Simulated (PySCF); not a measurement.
A calculated (MN15, PySCF 2.14, ANO-RCC-VTZP, the spin-free X2C one-electron Hamiltonian (Gaussian nucleus)) atom or ion has these occupied shells.

| shell | electrons | orbital energy (eV) | rms radius, mean of both spins (bohr) |
| --- | --- | --- | --- |
| 1s α | 1 | -125150.1 | 0.0145 |
| 1s β | 1 | -125150.1 | 0.0145 |
| 2s β | 1 | -23538.3 | 0.0589 |
| 2s α | 1 | -23538.3 | 0.0589 |
| 2p β | 3 | -19557.7 | 0.0559 |
| 2p α | 3 | -19557.6 | 0.0559 |
| 3s β | 1 | -5966.1 | 0.151 |
| 3s α | 1 | -5965.6 | 0.151 |
| 3p β | 3 | -4879.6 | 0.156 |
| 3p α | 3 | -4879.2 | 0.156 |
| 3d α | 5 | -3898.1 | 0.143 |
| 3d β | 5 | -3898.1 | 0.143 |
| 4s α | 1 | -1530.4 | 0.325 |
| 4s β | 1 | -1529.8 | 0.325 |
| 4p α | 3 | -1176.9 | 0.351 |
| 4p β | 3 | -1176.3 | 0.351 |
| 4d α | 5 | -815.11 | 0.367 |
| 4d β | 5 | -814.64 | 0.367 |
| 4f α | 7 | -442.82 | 0.361 |
| 4f β | 7 | -442.38 | 0.361 |
| 5s β | 1 | -354.67 | 0.662 |
| 5s α | 1 | -354.58 | 0.662 |
| 5p α | 3 | -237.16 | 0.746 |
| 5p β | 3 | -236.60 | 0.746 |
| 5d α | 5 | -114.99 | 0.883 |
| 5d β | 5 | -112.22 | 0.883 |
| 6s α | 1 | -56.730 | 1.47 |
| 6s β | 1 | -53.644 | 1.47 |
| 6p α | 3 | -27.684 | 1.85 |
| 6p β | 3 | -24.749 | 1.85 |
| 5f α | 7 | -7.154 | 1.48 |
| 7s α | 1 | -6.037 | 4.10 |
| 7p α | 1 | -2.028 | 5.57 |

(1) Name the element and its charge.

Results:

(1) Am (americium, neutral), in [Rn] 5f7 7s1 7p1, high-spin 10P determinant (an excited configuration).
